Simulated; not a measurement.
Xe3+, configuration [Kr] 4d8 5s2 5p3 5d2 (not the ground configuration). All-electron calculation, scalar-relativistic Kohn-Sham, AM05, spin-unpolarised, spherical densities, point nucleus. Program: a radial shooting solver on a logarithmic mesh with Libxc functionals.

X-ray form factor f0, the Fourier transform of the density (f0(0) = 51):

sin(theta)/lambda (1/angstrom),f0 (electrons)
0.05,50.202
0.1,48.067
0.15,45.189
0.2,42.140
0.25,39.264
0.3,36.681
0.4,32.310
0.5,28.661
0.6,25.527
0.8,20.732
1,17.592
1.25,14.812
1.5,12.422
2,8.526

The calculation behind this needed 0.19 s (wall time) on one thread (processor not recorded).
